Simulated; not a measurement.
Values are calculated unless marked as measured or tabulated.
Rh3+, configuration [Kr] 4d6.

Level of theory: Dirac Kohn-Sham, PBE, spin-unpolarised, spherical densities, point nucleus; open shells are shared between the two j in proportion to 2j + 1; speed of light set to 171.295 atomic units (1.25 times the physical value, a model run) (a radial shooting solver on a logarithmic mesh with Libxc functionals).

Energy parts (hartree):
total: -4746.54738
kinetic: 4871.04680
electron-nucleus: -11363.22121
Hartree: 1882.12088
exchange-correlation: -136.49385

Orbitals (lengths in bohr, moments of r in powers of bohr; r(max) is where P^2 peaks):
orbital	occ.	eigenvalue (hartree)	r(max)	small-component weight
1s1/2	2	-838.5953	0.02162	1.72e-02
2s1/2	2	-121.8667	0.1217	3.55e-03
2p1/2	2	-112.9865	0.09476	3.55e-03
2p3/2	4	-109.6665	0.09733	3.47e-03
3s1/2	2	-22.85686	0.3558	9.78e-04
3p1/2	2	-19.36650	0.3425	9.43e-04
3p3/2	4	-18.79665	0.3486	9.20e-04
3d3/2	4	-12.52658	0.2904	8.48e-04
3d5/2	6	-12.41091	0.2922	8.42e-04
4s1/2	2	-4.27712	0.8890	2.41e-04
4p1/2	2	-3.20696	0.9339	2.09e-04
4p3/2	4	-3.11505	0.9491	2.03e-04
4d3/2	2.4	-1.46507	1.104	1.30e-04
4d5/2	3.6	-1.45346	1.110	1.28e-04
5s1/2	0	-1.07782	2.249	4.60e-05
5p1/2	0	-0.83657	2.571	3.60e-05
5p3/2	0	-0.82428	2.609	3.53e-05

The highest occupied level is 4d5/2 at -39.551 eV. The density falls to 0.001 e/bohr^3 at r = 3.17 bohr.

Time and hardware: the run behind this took 0.12 s (wall time) on one thread (processor not recorded).
